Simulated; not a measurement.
A set of 12 reactions (ligand exchange), with CCSD(T)/CBS values in kJ/mol:

```csv
reaction,ΔE
`O[CH2][Zn][I]` + NH₃ → `[NH2][Zn][CH2]O` + HI,146.4
`CC1=[N+](C)[In-]([Cl])([Cl])[N]1C` + H₂Se → `[Cl][In]([Cl])[SeH]` + `C/N=C(\C)NC`,11.1
`[SiH3][O][Al]([Cl])[O][SiH3]` + `CB(C)O` → `CB(C)O[SiH3]` + `[OH][Al]([Cl])[O][SiH3]`,26.8
`CC[Si](Cl)(CC)CC` + H–F → `CC[Si](F)(CC)CC` + HCl,-28.9
`O[SiH2]/C=C/[SiH3]` + `CO[SiH2]S` → `CO[SiH2]S[SiH2]O` + `C=C[SiH3]`,-86.1
`[SiH3][O][Cd][SH]` + `FCS` → `FCS[SiH3]` + `[OH][Cd][SH]`,54.5
`S[SiH2][O][GeH3]` + H₂Se → `S[SiH2][SeH]` + `[OH][GeH3]`,55.6
`C[NH][Hf]([F])([NH]C)[NH]C` + CH₃NH₂ → `C[NH][Hf]([NH]C)([NH]C)[NH]C` + H–F,121.4
`C=[CH][In]([CH3])[F]` + H–F → `C=[CH][In]([F])[F]` + CH₄,-69.7
`C[SiH2][SiH2][SiH3]` + `CC[SeH]` → `CC[Se][SiH2]C` + `[SiH3][SiH3]`,-59.5
`[SiH3]CCCl` + `CNB[SiH3]` → `CN([SiH3])B[SiH3]` + `CCCl`,-38.2
`COCBCl` + `CCNC` → `CCN(C)BCl` + `COC`,-154.0
```

Computed with an electronic-structure code on PBE0-D4/def2-TZVP structures; ΔE is electronic, products minus reactants. CCSD(T)/CBS adds triple-zeta CCSD(T) − MP2 to the extrapolated MP2 energy (def2 sets, frozen cores). This one scheme is used for every species. Double bonds are as drawn, so ΔE can hold a change between cis and trans. DFT in def2-TZVPP. Elements past krypton have def2 core potentials. For Cd, Ge, Hf, I, In, Se outer-core shells are correlated without core-valence functions, which leaves a few kJ/mol of doubt a bond. Scalar relativity is left out up to krypton. Each species was taken in one conformer, which may not be the lowest.

(1) Give the mean, mean absolute and largest difference (level minus CCSD(T)/CBS, kJ/mol) for: PBE-D4, r2SCAN-D4, PBE0-D4, ωB97M-V, B2PLYP, r2SCAN, PBE0, MP2/def2-TZVPP, SCS-MP2/def2-TZVPP, HF/def2-QZVPP, MP2/def2-QZVPP, HF/CBS(def2), MP2/CBS(def2), CCSD/CBS(def2). (An estimate is asked.)

The largest T1 diagnostic in the set is 0.016, for `C=[CH][In]([F])[F]` (customary mark 0.02).

CCSD(T)/CBS is a level of theory with its own doubt, and the functionals carry their triple-zeta basis error, so these figures describe this set and don't rank the functionals.

## Answers

(1) The program gave:
| level | mean | mean absolute | largest |
| --- | --- | --- | --- |
| PBE-D4 | -2.2 | 8.5 | -20.1 |
| r2SCAN-D4 | -0.9 | 5.8 | 15.3 |
| PBE0-D4 | -0.3 | 6.2 | -17.0 |
| ωB97M-V | -0.3 | 4.2 | 12.3 |
| B2PLYP | -0.1 | 6.9 | 16.4 |
| r2SCAN | -0.7 | 6.8 | 19.0 |
| PBE0 | 0.5 | 8.7 | -24.9 |
| MP2/def2-TZVPP | -0.9 | 4.3 | -9.8 |
| SCS-MP2/def2-TZVPP | -0.1 | 4.3 | 11.0 |
| HF/def2-QZVPP | 4.9 | 18.0 | 30.5 |
| MP2/def2-QZVPP | -1.4 | 3.6 | -7.9 |
| HF/CBS(def2) | 4.9 | 18.0 | 30.5 |
| MP2/CBS(def2) | -1.6 | 4.1 | -9.4 |
| CCSD/CBS(def2) | 0.9 | 2.5 | 4.4 |

Wall-clock times of runs on species here (2 to 25 atoms): PBE-D4/def2-TZVPP single point (45 runs), 0.2 to 20 s each on 2 to 5 threads, plus one NVIDIA H100 GPU for 8 of the runs; B97M-V/def2-TZVPP single point (41 runs), 0.45 to 18 s each on 2 to 5 threads, plus one NVIDIA H100 GPU for 5 of the runs; MP2/def2-QZVPP single point (35 runs), 2.5 to 50 s each on 2 to 5 threads, plus one NVIDIA H100 GPU for 8 of the runs; PBE0-D4/def2-TZVP vibrational analysis (36 runs), 1.2 s to 5.7 min each on 2 to 4 threads, plus one NVIDIA H100 GPU for one of the runs. They ran on various AMD EPYC, Arm Neoverse and Intel Xeon processors (where recorded). Some hosts and some GPUs were shared, and the program was a development build.
